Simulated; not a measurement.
A geometry optimisation was started from the structure below. [HfF3]+ (intended: SMILES [F][Hf+]([F])[F]), bond Hf1-F2 stretched by 0.5 A.

```xyz
4

Hf    -0.0310     0.7328     0.2377
F      1.8872    -0.5595    -0.2534
F     -0.8768    -0.5133     1.3345
F     -0.9794     0.3400    -1.3187
```
Charge +1, spin multiplicity 1.

Problem. What does the optimisation end at, by PBE0/def2-TZVP with def2 ECPs, restricted as run?

Solution. After 7 energy evaluations the energy has fallen by 242.2 kJ/mol and the intended bonds are there. The end point (C3v): minimum.

Final geometry:
```xyz
4

Hf     0.0767     0.4499     0.1418
F      1.6777    -0.3945    -0.1918
F     -0.8222    -0.4854     1.4476
F     -0.9323     0.4300    -1.3974
```

Spin–orbit coupling is left out, which matters for heavy atoms. Bonds are judged by distance (1.2 times the sum of covalent radii, 1.32 for bridging hydrogen, 1.5 where pieces are held stiffly; atoms across a flat four-ring of two O, N, S or halogen bridges, and doubly bridged s-block atoms, are not joined).
